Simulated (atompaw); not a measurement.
## Building the PAW (atompaw) potential for actinium (PBE, scalar-relativistic).

Input for atompaw 4.2.0.5:

```
Ac 89
GGA-PBE scalarrelativistic loggrid 2001 logderivrange -8 5 326
7 7 6 4 0 0
7 1 0
6 2 1
0 0 0
c
c
c
c
c
v
v
c
c
c
c
v
v
c
c
v
v
c
3
2.75 2.35 2.75 1.65
n
n
n
y
0.05
y
1.25
n
custom polynom vanderbiltortho sinc
4 0 troulliermartins
2.35
2.75
2.10
2.75
1.75
1.60
2.25
2.25
PWSCFOUT
UPFDX 0.0125d0 UPFXMIN -7.d0 UPFZMESH 89.d0
END
```

Command:

```bash
atompaw < Ac.input > Ac.log
```

Resulting log (summary file):

```
Completed calculations for Ac (AE)

 Exchange-correlation type: GGA, Perdew-Burke-Ernzerhof

 Radial integration grid is logarithmic
 r0 =   7.7773785E-05 h =   6.9218669E-03   n =      2001 rmax =   8.0000000E+01

 Scalar relativistic calculation

 AEatom converged in  40 iterations
   nz     =  89.00
   delta  =       1.132838270685E-14

 All Electron Orbital energies:
  n  l      occupancy      energy
  1  0      2.0000000E+00 -7.8735200E+03
  2  0      2.0000000E+00 -1.4534935E+03
  3  0      2.0000000E+00 -3.6245402E+02
  4  0      2.0000000E+00 -9.0062578E+01
  5  0      2.0000000E+00 -1.9314313E+01
  6  0      2.0000000E+00 -2.9831742E+00
  7  0      2.0000000E+00 -2.8995750E-01
  2  1      6.0000000E+00 -1.2199259E+03
  3  1      6.0000000E+00 -2.9707685E+02
  4  1      6.0000000E+00 -6.8690364E+01
  5  1      6.0000000E+00 -1.2872067E+01
  6  1      6.0000000E+00 -1.4788975E+00
  7  1      0.0000000E+00 -8.7043234E-02
  3  2      1.0000000E+01 -2.3762202E+02
  4  2      1.0000000E+01 -4.6248683E+01
  5  2      1.0000000E+01 -5.8893717E+00
  6  2      1.0000000E+00 -1.6554072E-01
  4  3      1.4000000E+01 -2.2105491E+01

 Total energy
   Total                    :   -51407.75557355654018

 ---
 Completed calculations for Ac (SC)

 Exchange-correlation type: GGA, Perdew-Burke-Ernzerhof

 Radial integration grid is logarithmic
 r0 =   7.7773785E-05 h =   6.9218669E-03   n =      2001 rmax =   8.0000000E+01

 Scalar relativistic calculation

 SCatom converged in   4 iterations
   nz     =  89.00
   delta  =       1.776385149012E-14

 Valence Electron Orbital energies:
  n  l      occupancy      energy
   6  0      2.0000000E+00 -2.9831742E+00
   7  0      2.0000000E+00 -2.8995751E-01
   6  1      6.0000000E+00 -1.4788975E+00
   7  1      0.0000000E+00 -8.7043234E-02
   5  2      1.0000000E+01 -5.8893717E+00
   6  2      1.0000000E+00 -1.6554072E-01

 Total energy
   Total                    :   -51407.75557358232618
   Valence                  :    -1167.28625772096802

 PAW parameters:
       lmax =            3
         rc =    2.7675769937134005
        irc =         1515
   rc_shape =    2.3602426183581198
    rc_vloc =    2.7675769937134005
    rc_core =    1.6582042793879619
   Vloc: Norm-conserving Troullier-Martins with l= 4;e=   0.0000E+00
   Projector type: polynomial pseudization + Vanderbilt ortho.
   Sinc^2 compensation charge shape zeroed at   2.3602E+00

 Number of basis functions     8
 No.   n  nodes  l      Energy         Cp coeff         Occ
  1    6    5    0   -0.2983174E+01  0.2511285E+01  0.2000000E+01
  2    7    6    0   -0.2899575E+00  0.2008748E+02  0.2000000E+01
  3    6    4    1   -0.1478898E+01  0.1777307E+02  0.6000000E+01
  4    7    5    1   -0.8704323E-01  0.2412307E+03  0.0000000E+00
  5    5    2    2   -0.5889372E+01 -0.5789320E+01  0.1000000E+02
  6    6    3    2   -0.1655407E+00 -0.1008979E+04  0.1000000E+01
  7  999    1    3    0.5000000E-01 -0.6447901E+01  0.0000000E+00
  8  999    2    3    0.1250000E+01 -0.3302092E+02  0.0000000E+00

 Eigenvalues of overlap operator (in the basis of projectors):
    1        3.26263895E-01
    2        5.46853846E-01
    3        9.97119828E-01
    4        3.41030115E+00
    5        3.48445938E+01
    6        1.13267576E+02
    7        2.93855719E+02
    8        8.52462322E+07

 Orbital leakage outside PAW augmentation regions
   orb  is_core?  %out_of_sphere
   1 0    T           0.00
   2 0    T           0.00
   3 0    T           0.00
   4 0    T           0.00
   5 0    T           0.00
   6 0    F           2.49
   7 0    F          88.96
   2 1    T           0.00
   3 1    T           0.00
   4 1    T          -0.00
   5 1    T           0.00
   6 1    F          11.84
   7 1    F          96.57
   3 2    T           0.00
   4 2    T           0.00
   5 2    F           0.02
   6 2    F          65.34
   4 3    T           0.00

 Summary of PAW energies
   Total valence energy     :  -1167.28625580869652
   Smooth energy            :     42.09099291885470
   One center               :  -1209.37724872755120
   Smooth kinetic           :     50.26000942648822
   Vloc energy              :     -6.90601742749004
   Smooth exch-corr         :    -18.69812602676062
   One-center xc            :   -870.88171890663898
```

The run took about 21 s on one core of a shared server CPU.
